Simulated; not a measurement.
CH7ClGeSi (`C[SiH2][GeH2][Cl]`). Charge 0, multiplicity 1.

Z-matrix (Å, degrees):
```
C
Si 1 1.870
H 1 1.092 2 110.9
H 1 1.092 2 110.6 3 -120.2
H 1 1.092 2 110.1 3 119.8
Ge 2 2.382 1 109.5 3 -63.2
H 2 1.487 1 111.5 3 178.1
H 2 1.490 1 111.7 3 56.7
Cl 6 2.177 2 105.4 1 -50.9
H 6 1.539 2 114.6 1 64.4
H 6 1.538 2 115.7 1 -167.3
```

Question: What are the harmonic wavenumbers in cm⁻¹ at PBE0-D4/def2-TZVP (finite differences of forces, unscaled)? (An estimate is asked.)

Answer: The calculation gave: 44, 85, 149, 168, 345, 374, 410, 463, 601, 635, 685, 727, 734, 852, 887, 890, 935, 1278, 1449, 1451, 2138, 2150, 2207, 2222, 3055, 3142, 3146.

Question: Is this a minimum?

Answer: Yes, all 27 modes are real.

Question: Give the ideal-gas thermochemistry at 298.15 K and 1 bar (rigid rotor, harmonic oscillator; point group C1, symmetry number 1).

Answer: Zero-point energy 186.8 kJ/mol; H(298) − E = 209.8 kJ/mol; entropy 374.6 J/(mol·K), of which translation 171.8, rotation 117.9, vibration 84.9; G(298) − E = 98.1 kJ/mol. Modes under 100 cm⁻¹ are hindered rotations or soft bends, so the harmonic entropy is rough.

Question: Rotational constants (cm⁻¹)?

Answer: 0.1204, 0.05434, 0.04103.

Wall times of runs on this molecule (11 atoms): PBE0-D4/def2-TZVP relaxation, 46 s; PBE0-D4/def2-TZVP vibrational analysis, 2.9 min. They ran on 4 threads of Arm Neoverse V2. The hosts were shared, so the times are rough. The program was a development build.
